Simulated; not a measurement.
Q: Charge is removed step by step from the 2s1/2 level of Cl10+, starting from [He] 2s2 2p3. All-electron calculation, Dirac Kohn-Sham, PBEsol, spin-unpolarised, spherical densities, point nucleus; open shells are shared between the two j in proportion to 2j + 1. Program: a radial shooting solver on a logarithmic mesh with Libxc functionals. At the starting occupation the eigenvalue is -544.01 eV. Estimate the energy to remove one whole electron from this level, the eigenvalue at the end, and how far E(n) bends from a straight line.

A: Delta-SCF 571.09 eV; final eigenvalue -598.33 eV; the deviation from the straight line is -6.791 eV at 0.5 electron removed, the largest on the grid computed. Slater's transition state (half an electron removed) gives 571.05 eV. Integrating minus the eigenvalue over the occupation (Janak's theorem) gives 571.09 eV. The mean slope of the eigenvalue, de/dn, is 54.3 eV per electron.

Timing: 9 timed runs behind this took 0.05 s of wall time each, on one thread (processor not recorded).
